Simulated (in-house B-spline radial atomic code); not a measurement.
Configurations of Pa⁶⁺, with energies counted from [Xe] 4f14 5d10 6s2 (6p1/2)2 (6p3/2)3. All numbers are computed (Dirac-Hartree-Fock, average of each configuration as written; Fermi nucleus of rms radius 5.69952 fm) with an all-electron radial atomic-structure program (B-spline basis), not measured. Energies include first-order Breit, QED and recoil terms.

Occupations are held fixed; configurations that lie above the ionisation limit could autoionise.

| configuration | E - E(ref) (eV) | highest orbital | its <r> (bohr) |
| --- | --- | --- | --- |
| [Xe] 4f14 5d10 6s2 (6p1/2)1 (6p3/2)4 | 10.323 | 6p3/2 | 1.728 |
| [Xe] 4f14 5d10 6s2 (6p1/2)1 (6p3/2)3 7s1 | 43.03 | 7s1/2 | 2.8 |
| [Xe] (4f5/2)6 (4f7/2)7 5d10 6s2 (6p1/2)2 (6p3/2)3 (7d5/2)1 | 404.28 | 7d5/2 | 3.964 |
| [Xe] (4f5/2)5 (4f7/2)8 5d10 6s2 (6p1/2)1 (6p3/2)4 8s1 | 427.38 | 8s1/2 | 4.552 |
| [Kr] (4d3/2)4 (4d5/2)5 4f14 5s2 5p6 5d10 6s2 (6p1/2)1 (6p3/2)4 (9f5/2)1 | 791.17 | 9f5/2 | 10.78 |

Order these further configurations by energy, lowest first.
A. [Kr] 4d10 4f14 5s2 (5p1/2)2 (5p3/2)3 5d10 6s2 (6p1/2)1 (6p3/2)4 8s1
B. [Xe] (4f5/2)6 (4f7/2)7 5d10 6s2 (6p1/2)1 (6p3/2)4 7s1
C. [Xe] (4f5/2)6 (4f7/2)7 5d10 6s2 (6p1/2)1 (6p3/2)4 (10g7/2)1
D. [Xe] 4f14 5d10 6s1 (6p1/2)2 (6p3/2)3 (7d5/2)1
E. [Xe] 4f14 5d10 6s2 (6p1/2)2 (6p3/2)2 9s1

E (64.107 eV), D (84.507 eV), A (255.98 eV), B (395.66 eV), C (442.46 eV).

Run times: 11 timed runs behind this took 1.4 to 1.9 s of wall time each (median 1.7 s), on one thread (processor not recorded).
